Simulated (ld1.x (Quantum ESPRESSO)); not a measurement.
# BP86 TM dataset for platinum, scalar-relativistic all-electron reference.

| Property | Result |
| --- | --- |
| Element | Pt |
| Generator | ld1.x (Quantum ESPRESSO) 7.5 |
| Type | norm-conserving Troullier–Martins (Kleinman–Bylander form) |
| Functional | BP86 |
| Relativity | scalar-relativistic |
| Frozen core | [Xe] |
| Valence charge | 24 |
| Reference configuration | 4f14 5d10 6s0 6p0 |
| Partial waves | 6p (bound, empty): rc 3.50 bohr; 5d (bound): rc 1.75 bohr; 4f (bound): rc 0.85 bohr; 6s (bound, empty): rc 2.00 bohr |
| Local potential | the s channel |
| Core correction | a·sin(br)/r model core inside 0.55 bohr |

All-electron outer shells of the reference configuration (BP86, scalar-relativistic, ld1.x):

```tsv
shell	level (eV)	outermost node (bohr)	outermost maximum (bohr)
5s	-99.61	0.49	0.87
4f	-67.79	–	0.38
5p	-53.89	0.53	0.98
6s	-5.06	1.15	2.44
5d	-4.60	0.57	1.28
6p	-0.56	1.37	3.83
```

What the tests gave:

- Largest excitation error: -2902 meV (all-electron minus pseudo) for 4f13 5d10 6s0 6p0, out of 7 test configurations

A Bessel basis up to 400 Ry misses an occupied level by 0.08 Ry, so cutoffs and ghosts were not judged.

Generation and tests took about 4.5 s on one core of a shared server CPU.
